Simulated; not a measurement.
Input (CCSD(T,full)/cc-pwCVTZ):
A basis named .json is the Basis Set Exchange file of that set.

Input:
```yaml
crystal:
  periodic: [false, false, false]
  atoms:
    - {symbol: C, position_ang: [-0.44991161, 1.39431448, -0.49332290]}
    - {symbol: C, position_ang: [-0.38828975, -0.12300563, -0.34327953]}
    - {symbol: C, position_ang: [-1.71428859, -0.69467731, 0.15517120]}
    - {symbol: C, position_ang: [0.80659337, -0.52212586, 0.55240168]}
    - {symbol: N, position_ang: [2.02396280, -0.08490740, -0.02513007]}
    - {symbol: H, position_ang: [0.56003119, 1.73831203, -0.72661989]}
    - {symbol: H, position_ang: [-0.75924994, 1.85712399, 0.45285797]}
    - {symbol: H, position_ang: [-1.15654925, 1.71191139, -1.27042991]}
    - {symbol: H, position_ang: [-0.16869345, -0.54935201, -1.33076166]}
    - {symbol: H, position_ang: [-1.65690951, -1.78341046, 0.25393514]}
    - {symbol: H, position_ang: [-2.54474858, -0.45703698, -0.52013322]}
    - {symbol: H, position_ang: [-1.96368111, -0.28621460, 1.14116079]}
    - {symbol: H, position_ang: [0.68190076, -1.64211643, 0.70608689]}
    - {symbol: H, position_ang: [0.55129070, -0.10864403, 1.57520187]}
    - {symbol: H, position_ang: [2.76424902, -0.21325514, 0.66878965]}
basis:
  gaussian:
    orbitals: cc-pwCVTZ.json
total_charge: -1
magnetization: {spin_polarized: false}
correlation: {method: ccsd_t, frozen_orbitals: {C: 0, H: 0, N: 0}}
```

Output:

```
Functional definition: HF
integrals: 4.40 GiB planned
2027 factors; integrals over basis functions are off by at most 1.0e-3 eV
2.07 GiB of device memory are held for the factors and their scratch space
mean field: 2.04 GiB planned
mean field evaluation 1: about -5756.9368 eV, gradient 3.8e1 eV
mean field evaluation 2: about -5757.3163 eV, gradient 3.8e1 eV
mean field evaluation 4: about -5761.2455 eV, gradient 5.5e0 eV
mean field evaluation 8: about -5761.3384 eV, gradient 2.5e-1 eV
mean field evaluation 16: about -5761.3387 eV, gradient 2.7e-6 eV
mean field -5761.33873084 eV, -211.7252931827 hartree, gradient 2.7e-6 eV, S^2 0.000000; 0 other end points of the search recorded, 0 dependent functions left out
reference -5761.33873084 eV, -211.7252931827 hartree; 21, 21 occupied and 334, 334 virtual orbitals, 2027 factors
second order -32.39084135 eV of doubles, -0.00000000 eV of singles
coupled cluster: 28.26 GiB planned
cycle   1  -33.07220337 eV  change   -6.8e-1 eV  update   1.1e-1
cycle   2  -33.74423261 eV  change   -6.7e-1 eV  update   3.0e-2
cycle   3  -33.87579050 eV  change   -1.3e-1 eV  update   1.7e-2
cycle   4  -33.87076844 eV  change    5.0e-3 eV  update   4.4e-3
cycle   5  -33.86833363 eV  change    2.4e-3 eV  update   2.9e-3
cycle   6  -33.86919556 eV  change   -8.6e-4 eV  update   1.3e-3
cycle   7  -33.86937853 eV  change   -1.8e-4 eV  update   6.1e-4
cycle   8  -33.86915737 eV  change    2.2e-4 eV  update   2.5e-4
cycle   9  -33.86908337 eV  change    7.4e-5 eV  update   1.1e-4
cycle  10  -33.86918002 eV  change   -9.7e-5 eV  update   6.1e-5
cycle  11  -33.86910674 eV  change    7.3e-5 eV  update   3.2e-5
cycle  12  -33.86912194 eV  change   -1.5e-5 eV  update   1.7e-5
perturbative correction -1.21096051 eV, -0.0445019780 hartree
Total energy: -5796.41881329 eV, -213.0144624346 hartree
```

It need not be the lowest isomer of its formula. Whether it binds its extra electron was not tested at this geometry.
